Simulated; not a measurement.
Computed with an electronic-structure code on PBE0-D4/def2-TZVP structures; ΔE is electronic, products minus reactants. CCSD(T)/CBS adds triple-zeta CCSD(T) − MP2 to the extrapolated MP2 energy (def2 sets, frozen cores). One conformer a species, not always the lowest.

Consider the isomerisation: `CNc1ccccc1` → `Cc1cccc(C)n1`.

`CNc1ccccc1`:

```xyz
17

C    -1.907    0.506   -1.751
N    -1.250   -0.565   -1.055
C    -0.222   -0.324   -0.170
C     0.433    0.909   -0.112
C     1.493    1.099    0.763
C     1.920    0.083    1.601
C     1.266   -1.143    1.552
C     0.213   -1.347    0.683
H    -1.223    0.988   -2.456
H    -2.734    0.096   -2.330
H    -2.303    1.282   -1.080
H    -1.834   -1.346   -0.813
H     0.117    1.723   -0.752
H     1.986    2.064    0.788
H     2.746    0.240    2.284
H     1.581   -1.952    2.201
H    -0.284   -2.312    0.648
```

`Cc1cccc(C)n1`:

Z-matrix (Å, degrees):
```
C
C 1 1.497
H 1 1.089 2 109.7
H 1 1.093 2 111.1 3 120.5
H 1 1.093 2 111.0 3 -120.3
N 2 1.332 1 117.0 3 1.2
C 2 1.392 1 121.0 3 -178.9
C 6 1.332 2 119.3 1 179.9
C 7 1.383 2 118.8 1 -179.9
H 7 1.084 2 120.2 1 0.1
C 8 1.497 6 117.0 2 179.9
C 8 1.391 6 122.0 2 0.0
H 9 1.085 7 120.5 2 180.0
H 11 1.089 8 109.7 6 0.7
H 11 1.093 8 111.0 6 -119.7
H 11 1.093 8 111.1 6 121.1
H 12 1.084 8 120.2 6 180.0
```

```tsv
species	HF/CBS(def2) energy (Eh)
`CNc1ccccc1`	-324.89618
`Cc1cccc(C)n1`	-324.90899
```

(1) Work out ΔE.

Largest T1 diagnostic among the species: 0.012.

Results:

(1) ΔE = (-324.90899) − (-324.89618) = -0.01281 Eh = -0.35 eV. CCSD(T)/CBS gives -0.30 eV.

At CCSD(T), def2-SVP lies −0.11 eV from the extrapolated value and def2-TZVPP −0.04 eV. Leaving LDA and LC-ωPBE aside and taking each functional with its dispersion term where it has one, the values, not all of them listed here, spread over 0.08 eV, from ωB97X-V to PBE-D4. LDA lies +0.12 eV from PBE without D4.

Wall times of runs on species here (17 atoms): PBE0-D4/def2-TZVPP single point (2 runs), 4.2 to 6 s each; CCSD(T)/def2-SVP single point (2 runs), 4.7 to 6.5 s each; PBE-D4/def2-TZVPP single point (2 runs), 6 s each; wB97X-V/def2-TZVPP single point (2 runs), 7.5 to 13 s each; PBE0-D4/def2-TZVP relaxation (2 runs), 18 to 19 s each; CCSD(T)/def2-TZVPP single point (2 runs), 23 to 24 s each. They ran on one NVIDIA H100 GPU, with 2 threads of AMD EPYC 7R13. The hosts and some GPUs were shared, so the times are rough. The program was a development build.
